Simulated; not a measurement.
Gas-phase electronic energies from the program, PBE0-D4/def2-TZVP geometries. CBS: MP2 limit from def2 TZ/QZ plus the TZ coupled-cluster correction, frozen cores. This one scheme is used for every species. Functionals use def2-TZVPP. HSE06 is defined as in plane-wave codes. Each species was taken in one conformer, which may not be the lowest.

Consider the substitution at a C–Si bond: `FC[SiH2][SiH2]F` + H–F → `FCF` + `F[SiH2][SiH3]`.

CCSD(T)/CBS gives +0.32 eV.

(1) Another level gave +0.15 eV. Which?
A. HSE06-D4/def2-TZVPP
B. B97M-V/def2-TZVPP
C. PBE0/def2-TZVPP
D. HF/def2-TZVPP

Largest T1 diagnostic among the species: 0.012.

Results:

(1) B. B97M-V 0.15, HSE06-D4 0.24, PBE0 0.19, HF/def2-TZVPP -0.02 eV.

At CCSD(T), def2-SVP lies −0.33 eV from the extrapolated value and def2-TZVPP −0.09 eV. In def2-TZVPP, CCSD(T) changes the Hartree–Fock value by +0.25 eV (the triples alone add +0.02 eV) and MP2 changes it by +0.33 eV.

CCSD(T)/CBS has its own doubt, a few kJ/mol and more with outer-core shells, so smaller differences from it don't rank the levels.

Wall-clock times of runs on species here (2 to 11 atoms): CCSD(T)/def2-SVP single point (4 runs), 0.15 to 8.5 s each; PBE0-D4/def2-TZVP vibrational analysis (4 runs), 1.2 s to 3.8 min each. They ran on 2 to 4 threads of Arm Neoverse N1 (where recorded). Some hosts were shared, so the times are rough. The program was a development build.
